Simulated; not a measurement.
`N[SiH](N)F` + `C=NC(C)(N)F` → `C=N[Si](N)(N)F` + `CC(N)F`  (formal exchange of groups at the Si–H bond)

Program: an electronic-structure code. Geometries: PBE0-D4/def2-TZVP. ΔE: electronic, gas phase. CCSD(T)/CBS adds triple-zeta CCSD(T) − MP2 to the extrapolated MP2 energy (def2 sets, frozen cores). DFT in def2-TZVPP. B3LYP here is the variant with VWN-RPA as its local correlation; programs differ in this. One conformer a species, not always the lowest.

| level | ΔE (kJ/mol) |
| --- | --- |
| B3LYP | -87.6 |
| MP2/CBS(def2) | -84.4 |

(1) What does CCSD(T)/CBS give? (Best estimate.)

Largest T1 diagnostic among the species: 0.012.

Answers

(1) Computed: -82.3 kJ/mol. The listed levels differ from it by -5.3, -2.1 kJ/mol.

In def2-TZVPP, CCSD(T) changes the Hartree–Fock value by +12.3 kJ/mol (the triples alone add +2.6 kJ/mol) and MP2 changes it by +10.2 kJ/mol.

CCSD(T)/CBS has its own doubt, a few kJ/mol and more with outer-core shells, so smaller differences from it don't rank the levels.

Wall times of runs on species here: CCSD(T)/def2-TZVPP single point (4 runs), 91 s to 7.3 min each. They ran on 2 to 4 threads of various Arm Neoverse and Intel Xeon processors (where recorded). Some shared hosts; development build.
